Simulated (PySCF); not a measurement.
B(Cl)2(Me)(OH2) (CH5BCl2O), SMILES CB(Cl)Cl.O (of its parts, which are bonded in the computed structure), neutral, multiplicity 1.

Geometry optimised at B3LYP-D3(BJ)/def2-SVP. The structure was generated by enumeration; whether it is a known compound was not checked.

These are r2SCAN/def2-TZVP run with PySCF values and carry that method's errors.

Symmetry labels are those of the subgroup Cs that the program uses (full group Cs).

Q: List the valence orbital energies around the gap with their symmetry. (The exact figures need the calculation; the answer reports its results.)

A: 
```
orbital  symmetry  energy (eV)
-------  --------  -----------
HOMO−7         A"       -10.62
HOMO−6         A'        -9.63
HOMO−5         A'        -9.32
HOMO−4         A"        -9.13
HOMO−3         A'        -8.07
HOMO−2         A"        -7.78
HOMO−1         A'        -7.39
HOMO           A"        -7.27
LUMO           A'        -0.44
LUMO+1         A"         1.17
LUMO+2         A'         1.38
LUMO+3         A'         1.59
```
